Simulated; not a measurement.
A structure relaxed at PBE-D4/def2-SVP, charge 0, singlet:

Cartesian coordinates in Å:
```
Zn 0.075 0.707 0.668
C 1.623 1.837 0.342
H 1.528 2.377 -0.623
H 2.555 1.237 0.311
H 1.732 2.594 1.146
Se -1.758 -0.644 1.046
C -1.462 -1.846 -0.509
H -1.507 -1.291 -1.464
H -2.286 -2.584 -0.490
H -0.501 -2.386 -0.426
```

(1) Give its formula, name or SMILES.

(2) Summarise the bond lengths by kind (pairs closer than 1.2 times the sum of covalent radii, bridged metal pairs left out).

Answers

(1) ZnMe(SeMe) (C2H6SeZn).

(2) 1 × C–Zn 1.94 Å; 1 × C–Se 1.99 Å; 1 × Se–Zn 2.31 Å; 6 × C–H 1.11 Å. The metal has 2 neighbours: C 1.94 Å, Se 2.31 Å.

The PBE-D4/def2-SVP relaxation behind this (10 atoms in its input) took 9 s of wall time on 4 threads of Intel Xeon Platinum 8259CL. The host was shared with other jobs. The program was a development build.
